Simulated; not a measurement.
**Molecular dynamics of ClH₃Sn**

Input:

```yaml
crystal:
  periodic: [false, false, false]
  atoms:
    - { symbol: Sn, position_ang: [0.251764, 0.0, -0.45585] }
    - { symbol: Cl, position_ang: [1.307498, 0.0, 2.007093] }
    - { symbol: H, position_ang: [1.843853, 0.0, 0.40163] }
    - { symbol: H, position_ang: [-0.805256, 1.361019, -0.342236] }
    - { symbol: H, position_ang: [-0.805256, -1.361019, -0.342236] }
basis:
  gaussian: { orbitals: def2-SVP }
hamiltonian:
  xc: r2scanh
md:
  timestep: 0.5
  n_steps: 200
  ensemble: nve
  temperature: 100.0
  initial_velocities: maxwell_boltzmann
  seed: 2597
```

Launched with:

```bash
$ dft run input.yaml --threads 1 --pin off --max-ram 2048MiB --backend cpu --events-out ev --progress --plain --runs-dir out
```

It starts at the highest image of a converged band, a first-order saddle point between two minima.

Output, in part (one step line in 4, the closing report, with atoms numbered from 0):

```
md step     0: t =     0.00 fs  T =   100.0 K  F+E_penalty+E_count = -18398.43487859 eV  E_kin = 0.038778 eV  conserved = -18398.39610059 eV  (25 SCF iters)
md step     4: t =     2.00 fs  T =    91.1 K  F+E_penalty+E_count = -18398.43140143 eV  E_kin = 0.035317 eV  conserved = -18398.39608401 eV  (23 SCF iters)
md step     8: t =     4.00 fs  T =    73.8 K  F+E_penalty+E_count = -18398.42465763 eV  E_kin = 0.028600 eV  conserved = -18398.39605739 eV  (22 SCF iters)
md step    12: t =     6.00 fs  T =    63.3 K  F+E_penalty+E_count = -18398.42059618 eV  E_kin = 0.024541 eV  conserved = -18398.39605522 eV  (23 SCF iters)
md step    16: t =     8.00 fs  T =    62.2 K  F+E_penalty+E_count = -18398.42019265 eV  E_kin = 0.024132 eV  conserved = -18398.39606021 eV  (23 SCF iters)
md step    20: t =    10.00 fs  T =    69.4 K  F+E_penalty+E_count = -18398.42296540 eV  E_kin = 0.026928 eV  conserved = -18398.39603733 eV  (23 SCF iters)
md step    24: t =    12.00 fs  T =    99.7 K  F+E_penalty+E_count = -18398.43465909 eV  E_kin = 0.038671 eV  conserved = -18398.39598843 eV  (23 SCF iters)
md step    28: t =    14.00 fs  T =   184.2 K  F+E_penalty+E_count = -18398.46735277 eV  E_kin = 0.071419 eV  conserved = -18398.39593408 eV  (28 SCF iters)
md step    32: t =    16.00 fs  T =   359.2 K  F+E_penalty+E_count = -18398.53518101 eV  E_kin = 0.139303 eV  conserved = -18398.39587812 eV  (27 SCF iters)
md step    36: t =    18.00 fs  T =   665.7 K  F+E_penalty+E_count = -18398.65396402 eV  E_kin = 0.258155 eV  conserved = -18398.39580875 eV  (28 SCF iters)
md step    40: t =    20.00 fs  T =  1156.2 K  F+E_penalty+E_count = -18398.84410419 eV  E_kin = 0.448339 eV  conserved = -18398.39576513 eV  (27 SCF iters)
md step    44: t =    22.00 fs  T =  1867.0 K  F+E_penalty+E_count = -18399.11992624 eV  E_kin = 0.723982 eV  conserved = -18398.39594427 eV  (26 SCF iters)
md step    48: t =    24.00 fs  T =  2712.2 K  F+E_penalty+E_count = -18399.44821409 eV  E_kin = 1.051736 eV  conserved = -18398.39647849 eV  (26 SCF iters)
md step    52: t =    26.00 fs  T =  3428.9 K  F+E_penalty+E_count = -18399.72669757 eV  E_kin = 1.329673 eV  conserved = -18398.39702416 eV  (25 SCF iters)
md step    56: t =    28.00 fs  T =  3770.2 K  F+E_penalty+E_count = -18399.85912822 eV  E_kin = 1.462017 eV  conserved = -18398.39711168 eV  (25 SCF iters)
md step    60: t =    30.00 fs  T =  3734.0 K  F+E_penalty+E_count = -18399.84480982 eV  E_kin = 1.447965 eV  conserved = -18398.39684528 eV  (23 SCF iters)
md step    64: t =    32.00 fs  T =  3500.9 K  F+E_penalty+E_count = -18399.75416241 eV  E_kin = 1.357588 eV  conserved = -18398.39657446 eV  (27 SCF iters)
md step    68: t =    34.00 fs  T =  3242.2 K  F+E_penalty+E_count = -18399.65370132 eV  E_kin = 1.257254 eV  conserved = -18398.39644740 eV  (27 SCF iters)
md step    72: t =    36.00 fs  T =  3029.9 K  F+E_penalty+E_count = -18399.57139202 eV  E_kin = 1.174944 eV  conserved = -18398.39644787 eV  (27 SCF iters)
md step    76: t =    38.00 fs  T =  2847.2 K  F+E_penalty+E_count = -18399.50058633 eV  E_kin = 1.104075 eV  conserved = -18398.39651182 eV  (27 SCF iters)
md step    80: t =    40.00 fs  T =  2631.9 K  F+E_penalty+E_count = -18399.41714332 eV  E_kin = 1.020609 eV  conserved = -18398.39653445 eV  (27 SCF iters)
md step    84: t =    42.00 fs  T =  2352.9 K  F+E_penalty+E_count = -18399.30873148 eV  E_kin = 0.912403 eV  conserved = -18398.39632872 eV  (27 SCF iters)
md step    88: t =    44.00 fs  T =  2118.7 K  F+E_penalty+E_count = -18399.21755927 eV  E_kin = 0.821572 eV  conserved = -18398.39598678 eV  (27 SCF iters)
md step    92: t =    46.00 fs  T =  2105.1 K  F+E_penalty+E_count = -18399.21243819 eV  E_kin = 0.816323 eV  conserved = -18398.39611488 eV  (27 SCF iters)
md step    96: t =    48.00 fs  T =  2245.5 K  F+E_penalty+E_count = -18399.26730138 eV  E_kin = 0.870748 eV  conserved = -18398.39655343 eV  (23 SCF iters)
md step   100: t =    50.00 fs  T =  2300.7 K  F+E_penalty+E_count = -18399.28882183 eV  E_kin = 0.892166 eV  conserved = -18398.39665604 eV  (27 SCF iters)
md step   104: t =    52.00 fs  T =  2197.4 K  F+E_penalty+E_count = -18399.24861012 eV  E_kin = 0.852110 eV  conserved = -18398.39650009 eV  (27 SCF iters)
md step   108: t =    54.00 fs  T =  2022.9 K  F+E_penalty+E_count = -18399.18080899 eV  E_kin = 0.784457 eV  conserved = -18398.39635216 eV  (27 SCF iters)
md step   112: t =    56.00 fs  T =  1876.2 K  F+E_penalty+E_count = -18399.12380829 eV  E_kin = 0.727568 eV  conserved = -18398.39624038 eV  (27 SCF iters)
md step   116: t =    58.00 fs  T =  1835.4 K  F+E_penalty+E_count = -18399.10782814 eV  E_kin = 0.711717 eV  conserved = -18398.39611159 eV  (27 SCF iters)
md step   120: t =    60.00 fs  T =  1978.0 K  F+E_penalty+E_count = -18399.16302229 eV  E_kin = 0.767017 eV  conserved = -18398.39600512 eV  (26 SCF iters)
md step   124: t =    62.00 fs  T =  2350.4 K  F+E_penalty+E_count = -18399.30752178 eV  E_kin = 0.911425 eV  conserved = -18398.39609681 eV  (26 SCF iters)
md step   128: t =    64.00 fs  T =  2872.1 K  F+E_penalty+E_count = -18399.51026591 eV  E_kin = 1.113748 eV  conserved = -18398.39651776 eV  (26 SCF iters)
md step   132: t =    66.00 fs  T =  3314.6 K  F+E_penalty+E_count = -18399.68216292 eV  E_kin = 1.285342 eV  conserved = -18398.39682122 eV  (22 SCF iters)
md step   136: t =    68.00 fs  T =  3537.5 K  F+E_penalty+E_count = -18399.76849460 eV  E_kin = 1.371769 eV  conserved = -18398.39672567 eV  (26 SCF iters)
md step   140: t =    70.00 fs  T =  3618.7 K  F+E_penalty+E_count = -18399.79981544 eV  E_kin = 1.403263 eV  conserved = -18398.39655248 eV  (25 SCF iters)
md step   144: t =    72.00 fs  T =  3673.9 K  F+E_penalty+E_count = -18399.82124417 eV  E_kin = 1.424670 eV  conserved = -18398.39657441 eV  (25 SCF iters)
md step   148: t =    74.00 fs  T =  3684.6 K  F+E_penalty+E_count = -18399.82560503 eV  E_kin = 1.428809 eV  conserved = -18398.39679588 eV  (26 SCF iters)
md step   152: t =    76.00 fs  T =  3498.4 K  F+E_penalty+E_count = -18399.75358715 eV  E_kin = 1.356624 eV  conserved = -18398.39696343 eV  (27 SCF iters)
md step   156: t =    78.00 fs  T =  3006.5 K  F+E_penalty+E_count = -18399.56251461 eV  E_kin = 1.165876 eV  conserved = -18398.39663812 eV  (26 SCF iters)
md step   160: t =    80.00 fs  T =  2393.2 K  F+E_penalty+E_count = -18399.32404787 eV  E_kin = 0.928028 eV  conserved = -18398.39602032 eV  (27 SCF iters)
md step   164: t =    82.00 fs  T =  1984.7 K  F+E_penalty+E_count = -18399.16570335 eV  E_kin = 0.769615 eV  conserved = -18398.39608844 eV  (27 SCF iters)
md step   168: t =    84.00 fs  T =  1762.1 K  F+E_penalty+E_count = -18399.07966620 eV  E_kin = 0.683290 eV  conserved = -18398.39637581 eV  (23 SCF iters)
md step   172: t =    86.00 fs  T =  1566.5 K  F+E_penalty+E_count = -18399.00369096 eV  E_kin = 0.607467 eV  conserved = -18398.39622387 eV  (27 SCF iters)
md step   176: t =    88.00 fs  T =  1460.3 K  F+E_penalty+E_count = -18398.96225463 eV  E_kin = 0.566269 eV  conserved = -18398.39598580 eV  (28 SCF iters)
md step   180: t =    90.00 fs  T =  1575.3 K  F+E_penalty+E_count = -18399.00681704 eV  E_kin = 0.610863 eV  conserved = -18398.39595441 eV  (27 SCF iters)
md step   184: t =    92.00 fs  T =  1927.5 K  F+E_penalty+E_count = -18399.14356684 eV  E_kin = 0.747455 eV  conserved = -18398.39611172 eV  (27 SCF iters)
md step   188: t =    94.00 fs  T =  2411.4 K  F+E_penalty+E_count = -18399.33140880 eV  E_kin = 0.935089 eV  conserved = -18398.39631941 eV  (27 SCF iters)
md step   192: t =    96.00 fs  T =  2889.9 K  F+E_penalty+E_count = -18399.51705332 eV  E_kin = 1.120649 eV  conserved = -18398.39640479 eV  (26 SCF iters)
md step   196: t =    98.00 fs  T =  3308.4 K  F+E_penalty+E_count = -18399.67932237 eV  E_kin = 1.282939 eV  conserved = -18398.39638382 eV  (25 SCF iters)
md step   200: t =   100.00 fs  T =  3675.0 K  F+E_penalty+E_count = -18399.82175020 eV  E_kin = 1.425085 eV  conserved = -18398.39666518 eV  (24 SCF iters)
Total energy: -18399.82175928 eV, -676.1809778065 hartree
Atom 0 at     0.249894     0.001215    -0.414817 Å, force     0.891191     0.352842     1.543641 eV/Å
Atom 1 at     1.295891    -0.003261     1.940835 Å, force    -0.964764     0.010283    -1.774640 eV/Å
Atom 2 at     1.587931    -0.102448    -1.389567 Å, force     0.821406     0.027136    -0.445647 eV/Å
Atom 3 at    -0.312382     1.640678    -0.716605 Å, force    -0.273027    -0.888432     0.355783 eV/Å
Atom 4 at    -0.413796    -1.566637    -0.678826 Å, force    -0.474807     0.498171     0.320864 eV/Å
Dipole moment:    -0.430819     0.008524    -0.635387 e Å
```

The run went to its last step. The conserved energy stayed within 0.21 meV per atom of its start (net change -0.11 meV per atom), so the integration is sound. The kinetic energy rose, since the run started high on the potential surface and went downhill. A run of 0.1 ps of so small a system gives no equilibrium averages. The orbitals stay closed-shell, which can raise the energy where a bond breaks towards radicals; this wasn't checked here.

Between its relaxed ends the band would form Cl2–H3 and break Sn1–H3. These pairs go: Cl2–H3 1.69 → 3.34 Å, Sn1–H3 1.81 → 1.66 Å. In the last frame they stand as before the step (other bonds may differ from the relaxed reactants and products). It ends as one piece, ClH3Sn. Pairs count as bonded within 1.25 times the sum of covalent radii (0.12 Å more for H–H).

Last frame:

```xyz
5
Properties=species:S:1:pos:R:3
Sn 0.250 0.001 -0.415
Cl 1.296 -0.003 1.941
H 1.588 -0.102 -1.390
H -0.312 1.641 -0.717
H -0.414 -1.567 -0.679
```

Time of the run: 5.1 min on 1 thread of Intel(R) Xeon(R) 6975P-C (Granite Rapids), with other jobs on the host, peak memory 0.14 GiB.
